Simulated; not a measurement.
Born–Oppenheimer molecular dynamics of H₄O₃Si (8 atoms, charge 0, multiplicity 1). It starts at the highest image of a converged band. Of that band: The profile has 5 maxima (images 1, 3, 5, 7, 9) with wells between them (images 2, 4, 6, 8): this band takes more than one step, which may be the mechanism or a detour left from its start path. Neighbouring images differ by up to 2.8 eV, so the band resolves the path poorly. A vibrational analysis at the climbing image gives one clearly imaginary mode, 1260i cm⁻¹: a first-order saddle point.

Computed with RKS PBE-D4/def2-SVP.

| Item | Value |
| --- | --- |
| ensemble | NVE (velocity Verlet) |
| time step | 0.5 fs |
| steps asked | 200 |
| starting velocities drawn for | 300 K |
| seed | 10457 |

Frames 2.5 fs apart, positions in Å.

Velocities at 0 fs (Å/ps):

```
Si 4.51 -1.05 -1.06
H 5.38 24.08 13.03
O -3.67 -1.04 3.04
H 15.72 -22.49 -11.71
O -5.36 4.76 -3.56
H -1.91 -7.31 10.67
O -1.32 -1.60 2.14
H 19.43 1.33 -8.42
```

```xyz
8
Properties=species:S:1:pos:R:3 time_fs=0 energy_less_start_eV=0.000 T=300
Si -0.356 -0.078 0.536
H 0.962 0.236 1.440
O 1.550 0.072 0.260
H 1.909 -0.845 0.262
O -1.069 0.753 -0.746
H -1.157 1.712 -0.603
O -0.610 -1.693 0.140
H -1.000 -1.805 -0.750
8
Properties=species:S:1:pos:R:3 time_fs=2.5 energy_less_start_eV=0.061 T=222
Si -0.345 -0.081 0.534
H 0.973 0.294 1.471
O 1.541 0.068 0.268
H 1.939 -0.880 0.233
O -1.082 0.764 -0.755
H -1.163 1.704 -0.575
O -0.613 -1.697 0.145
H -0.951 -1.801 -0.769
8
Properties=species:S:1:pos:R:3 time_fs=5 energy_less_start_eV=0.051 T=234
Si -0.333 -0.082 0.530
H 0.965 0.340 1.494
O 1.535 0.060 0.275
H 1.937 -0.838 0.212
O -1.094 0.772 -0.763
H -1.172 1.727 -0.543
O -0.617 -1.700 0.150
H -0.902 -1.798 -0.782
8
Properties=species:S:1:pos:R:3 time_fs=7.5 energy_less_start_eV=0.080 T=199
Si -0.322 -0.083 0.526
H 0.919 0.366 1.513
O 1.528 0.052 0.280
H 1.938 -0.799 0.197
O -1.105 0.779 -0.767
H -1.181 1.734 -0.519
O -0.620 -1.704 0.155
H -0.857 -1.795 -0.789
8
Properties=species:S:1:pos:R:3 time_fs=10 energy_less_start_eV=-0.061 T=380
Si -0.309 -0.083 0.521
H 0.819 0.377 1.549
O 1.519 0.049 0.283
H 1.977 -0.836 0.181
O -1.113 0.786 -0.768
H -1.188 1.713 -0.507
O -0.622 -1.706 0.160
H -0.817 -1.795 -0.795
8
Properties=species:S:1:pos:R:3 time_fs=12.5 energy_less_start_eV=-0.399 T=817
Si -0.295 -0.081 0.513
H 0.647 0.382 1.630
O 1.511 0.044 0.282
H 1.998 -0.843 0.169
O -1.119 0.789 -0.763
H -1.200 1.718 -0.496
O -0.625 -1.706 0.166
H -0.784 -1.797 -0.796
8
Properties=species:S:1:pos:R:3 time_fs=15 energy_less_start_eV=-1.165 T=1803
Si -0.278 -0.079 0.500
H 0.379 0.396 1.777
O 1.504 0.034 0.277
H 1.978 -0.785 0.156
O -1.122 0.789 -0.754
H -1.214 1.742 -0.491
O -0.628 -1.705 0.174
H -0.759 -1.801 -0.789
8
Properties=species:S:1:pos:R:3 time_fs=17.5 energy_less_start_eV=-2.037 T=2924
Si -0.254 -0.078 0.484
H -0.004 0.417 1.965
O 1.491 0.027 0.271
H 1.976 -0.775 0.120
O -1.123 0.789 -0.737
H -1.226 1.736 -0.505
O -0.632 -1.701 0.183
H -0.743 -1.808 -0.780
8
Properties=species:S:1:pos:R:3 time_fs=20 energy_less_start_eV=-2.265 T=3218
Si -0.224 -0.076 0.467
H -0.472 0.420 2.097
O 1.471 0.024 0.264
H 1.988 -0.820 0.064
O -1.122 0.787 -0.714
H -1.236 1.723 -0.529
O -0.636 -1.695 0.194
H -0.736 -1.822 -0.770
8
Properties=species:S:1:pos:R:3 time_fs=22.5 energy_less_start_eV=-1.920 T=2774
Si -0.194 -0.074 0.452
H -0.936 0.384 2.092
O 1.451 0.019 0.256
H 1.941 -0.806 0.021
O -1.118 0.782 -0.688
H -1.248 1.741 -0.549
O -0.640 -1.687 0.206
H -0.739 -1.841 -0.755
8
Properties=species:S:1:pos:R:3 time_fs=25 energy_less_start_eV=-1.334 T=2021
Si -0.168 -0.073 0.440
H -1.308 0.311 1.944
O 1.432 0.015 0.249
H 1.866 -0.772 -0.009
O -1.111 0.777 -0.661
H -1.253 1.747 -0.566
O -0.644 -1.677 0.217
H -0.748 -1.866 -0.734
8
Properties=species:S:1:pos:R:3 time_fs=27.5 energy_less_start_eV=-0.943 T=1516
Si -0.153 -0.072 0.432
H -1.532 0.214 1.693
O 1.416 0.019 0.244
H 1.830 -0.820 -0.055
O -1.102 0.774 -0.635
H -1.248 1.721 -0.578
O -0.646 -1.667 0.228
H -0.763 -1.897 -0.713
```

Of the whole run (100 fs, mean temperature of the second half 1870 K): The conserved energy stayed within 0.7 meV per atom of its start (net change 0.042 meV per atom), so the integration is sound. The kinetic energy rose, since the run started high on the potential surface and went downhill. It ends in pieces (H + H3O3Si), so much of that is their flight and rotation, not heat. A run of 0.1 ps of so small a system gives no equilibrium averages. The orbitals stay closed-shell, which can raise the energy where a bond breaks towards radicals; this wasn't checked here.

The run took 5.4 min on 1 thread of Arm Neoverse V2, on a shared host, peak memory 0.14 GiB.
